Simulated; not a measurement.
`[CH3][Ti]([Cl])([Cl])[Cl]`, charge 0, multiplicity 1.

Problem. Give a relaxed structure at PBE0-D4/def2-TZVP (the Gaussian-basis code of the program). (Best estimate.)

Solution. The program gave:
Z-matrix (Å, degrees):
```
C
Ti 1 2.022
H 1 1.094 2 108.5
H 1 1.094 2 108.5 3 120.0
H 1 1.094 2 108.5 3 -120.0
Cl 2 2.177 1 105.0 3 180.0
Cl 2 2.177 1 105.0 3 -60.0
Cl 2 2.177 1 105.0 3 60.0
```
Point group C3v.

Wall time of a run on this molecule: PBE0-D4/def2-TZVP vibrational analysis, 2.2 min. It ran on 4 threads of AMD EPYC 7R43. Shared host; development build.
